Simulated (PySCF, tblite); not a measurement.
Isomers of C8H13ClO, one GFN2-xTB conformer each. Single-point energies are computed at PBE0/pcSseg-1 (PySCF, gas phase, no added dispersion term), electronic only.

Task: Rank them by PBE0/pcSseg-1 energy, lowest first (kcal/mol).
A. `[CH3:1][CH2:2][C@@H:3]1[C@@H:4]([C:5](=[O:6])[Cl:7])[CH2:8][C@@H:9]1[CH3:10]` with C1–C2–C3–C4 -70°, C3–C4–C5–O6 -123°, C2–C3–C4–C5 99°, C3–C4–C8–C9 15°, C4–C8–C9–C10 104°, C2–C3–C9–C8 135°
B. `[CH3:1][CH2:2][C:3]1([C:4](=[O:5])[Cl:6])[CH2:7][CH2:8][CH2:9][CH2:10]1` with C1–C2–C3–C4 58°, C2–C3–C4–O5 -121°, C2–C3–C7–C8 108°, C3–C7–C8–C9 35°, C7–C8–C9–C10 -43°, C8–C9–C10–C3 35°
C. `[CH2:1]=[CH:2][C@@H:3]([C:4](=[O:5])[Cl:6])[C@H:7]([CH3:8])[CH2:9][CH3:10]` with C1–C2–C3–C4 97°, C2–C3–C4–O5 -109°, C2–C3–C7–C8 -169°, C3–C7–C9–C10 -75°
D. `[CH3:1][C@@H:2]1[CH2:3]/[C:4](=[CH:5]\[Cl:6])[CH2:7][CH2:8][CH2:9][O:10]1` with C1–C2–C3–C4 166°, C2–C3–C4–C5 -88°, C3–C4–C7–C8 -38°, C4–C7–C8–C9 -39°
E. `[CH3:1][CH:2]([CH3:3])[C@@:4]1([CH3:5])[CH2:6][C@@H:7]1[C:8](=[O:9])[Cl:10]` with C1–C2–C4–C5 63°, C6–C7–C8–O9 -20°
F. `[CH3:1][CH2:2][O:3]/[CH:4]=[C:5]1\[CH2:6][CH2:7][C@H:8]([Cl:9])[CH2:10]1` with C1–C2–O3–C4 -174°, C2–O3–C4–C5 -178°, C4–C5–C6–C7 -169°, C5–C6–C7–C8 -31°, C6–C7–C8–Cl9 162°, C7–C8–C10–C5 -33°
G. `[CH3:1][CH2:2][C@@:3]1([CH3:4])[CH2:5][C@@:6]1([CH3:7])[C:8](=[O:9])[Cl:10]` with C1–C2–C3–C4 -75°, C5–C6–C8–O9 15°
H. `[CH3:1][CH2:2]/[CH:3]=[C:4](/[C:5](=[O:6])[Cl:7])[CH:8]([CH3:9])[CH3:10]` with C1–C2–C3–C4 -100°, C3–C4–C5–O6 152°, C3–C4–C8–C9 -101°
I. `[CH3:1][CH:2]([CH3:3])[C@H:4]1[CH2:5][C@@H:6]([C:7](=[O:8])[Cl:9])[CH2:10]1` with C1–C2–C4–C5 67°, C5–C6–C7–O8 3°, C2–C4–C5–C6 131°, C4–C5–C6–C7 -126°, C5–C6–C10–C4 10°, C2–C4–C10–C6 -130°

Result: B (0.0), E (14.7), I (15.5), H (15.8), A (16.4), G (17.7), C (23.4), F (25.7), D (27.2).

As drawn, the lowest has a C=O bond and a quaternary carbon, which the highest lacks; the highest has a C=C bond outside aromatic rings, which the lowest lacks. Neighbours under 2.5 kcal/mol apart (CC(C)[C@@]1(C)C[C@@H]1C(=O)Cl and CC(C)[C@H]1C[C@@H](C(=O)Cl)C1; CC(C)[C@H]1C[C@@H](C(=O)Cl)C1 and CC/C=C(/C(=O)Cl)C(C)C; CC/C=C(/C(=O)Cl)C(C)C and CC[C@@H]1[C@@H](C(=O)Cl)C[C@@H]1C; CC[C@@H]1[C@@H](C(=O)Cl)C[C@@H]1C and CC[C@@]1(C)C[C@@]1(C)C(=O)Cl; others) can change places with a better method, another conformer or zero-point energy. GFN2-xTB itself gives, in the same order: 0.0, 17.4, 14.6, 24.0, 14.0, 18.8, 30.4, 19.7, 20.8. Both levels put the same isomer lowest; measured from each level's own lowest isomer, the values differ by up to 8.2 kcal/mol (CC/C=C(/C(=O)Cl)C(C)C: 24.0 against 15.8).

Task: Which frontier levels, dipoles and rotational constants go with these structures?

Result: 
```json
{"SMILES": "CCC1(C(=O)Cl)CCCC1", "HOMO (eV, PBE0/pcSseg-1)": "-8.26", "LUMO (eV)": "-0.83", "dipole (D)": "3.17", "A, B, C (MHz)": "1517, 920.9, 813.8"}
{"SMILES": "CC(C)[C@@]1(C)C[C@@H]1C(=O)Cl", "HOMO (eV, PBE0/pcSseg-1)": "-8.23", "LUMO (eV)": "-0.95", "dipole (D)": "3.87", "A, B, C (MHz)": "2001, 662.4, 586.7"}
{"SMILES": "CC(C)[C@H]1C[C@@H](C(=O)Cl)C1", "HOMO (eV, PBE0/pcSseg-1)": "-8.35", "LUMO (eV)": "-0.93", "dipole (D)": "3.30", "A, B, C (MHz)": "2530, 525.7, 488.3"}
{"SMILES": "CC/C=C(/C(=O)Cl)C(C)C", "HOMO (eV, PBE0/pcSseg-1)": "-7.80", "LUMO (eV)": "-1.78", "dipole (D)": "4.13", "A, B, C (MHz)": "1141, 931.8, 605.4"}
{"SMILES": "CC[C@@H]1[C@@H](C(=O)Cl)C[C@@H]1C", "HOMO (eV, PBE0/pcSseg-1)": "-8.12", "LUMO (eV)": "-1.00", "dipole (D)": "3.49", "A, B, C (MHz)": "1467, 847.0, 664.9"}
{"SMILES": "CC[C@@]1(C)C[C@@]1(C)C(=O)Cl", "HOMO (eV, PBE0/pcSseg-1)": "-8.01", "LUMO (eV)": "-0.92", "dipole (D)": "3.60", "A, B, C (MHz)": "1790, 795.0, 658.8"}
{"SMILES": "C=C[C@@H](C(=O)Cl)[C@H](C)CC", "HOMO (eV, PBE0/pcSseg-1)": "-7.75", "LUMO (eV)": "-1.15", "dipole (D)": "3.19", "A, B, C (MHz)": "1393, 849.5, 689.9"}
{"SMILES": "CCO/C=C1\\CC[C@H](Cl)C1", "HOMO (eV, PBE0/pcSseg-1)": "-6.12", "LUMO (eV)": "0.40", "dipole (D)": "3.21", "A, B, C (MHz)": "4488, 382.7, 359.8"}
{"SMILES": "C[C@@H]1C/C(=C\\Cl)CCCO1", "HOMO (eV, PBE0/pcSseg-1)": "-6.92", "LUMO (eV)": "0.04", "dipole (D)": "1.78", "A, B, C (MHz)": "1508, 878.6, 623.8"}
```

Task: What happens when harmonic zero-point energies from GFN2-xTB frequencies are added?

Result: 
```json
{"SMILES": "CCC1(C(=O)Cl)CCCC1", "ZPE (kcal/mol)": "122.4", "electronic (kcal/mol)": "0.0", "with ZPE (kcal/mol)": "0.0"}
{"SMILES": "CC(C)[C@@]1(C)C[C@@H]1C(=O)Cl", "ZPE (kcal/mol)": "120.6", "electronic (kcal/mol)": "14.7", "with ZPE (kcal/mol)": "12.8"}
{"SMILES": "CC(C)[C@H]1C[C@@H](C(=O)Cl)C1", "ZPE (kcal/mol)": "121.4", "electronic (kcal/mol)": "15.5", "with ZPE (kcal/mol)": "14.5"}
{"SMILES": "CC/C=C(/C(=O)Cl)C(C)C", "ZPE (kcal/mol)": "120.0", "electronic (kcal/mol)": "15.8", "with ZPE (kcal/mol)": "13.4"}
{"SMILES": "CC[C@@H]1[C@@H](C(=O)Cl)C[C@@H]1C", "ZPE (kcal/mol)": "121.6", "electronic (kcal/mol)": "16.4", "with ZPE (kcal/mol)": "15.6"}
{"SMILES": "CC[C@@]1(C)C[C@@]1(C)C(=O)Cl", "ZPE (kcal/mol)": "120.4", "electronic (kcal/mol)": "17.7", "with ZPE (kcal/mol)": "15.6"}
{"SMILES": "C=C[C@@H](C(=O)Cl)[C@H](C)CC", "ZPE (kcal/mol)": "119.8", "electronic (kcal/mol)": "23.4", "with ZPE (kcal/mol)": "20.8"}
{"SMILES": "CCO/C=C1\\CC[C@H](Cl)C1", "ZPE (kcal/mol)": "120.8", "electronic (kcal/mol)": "25.7", "with ZPE (kcal/mol)": "24.1"}
{"SMILES": "C[C@@H]1C/C(=C\\Cl)CCCO1", "ZPE (kcal/mol)": "121.7", "electronic (kcal/mol)": "27.2", "with ZPE (kcal/mol)": "26.5"}
```

The zero-point energies span 2.6 kcal/mol. The lowest isomer stays, but the order above it changes.

Wall times with 23 atoms in the input, where recorded: PBE0/pcSseg-1 NMR shielding in PySCF (9 runs), 60 s to 5.6 min each. They ran on one thread of Arm Neoverse V1 or Intel Xeon at 2.5 GHz (where recorded). The times give a sense of scale. Some hosts were shared with other jobs.
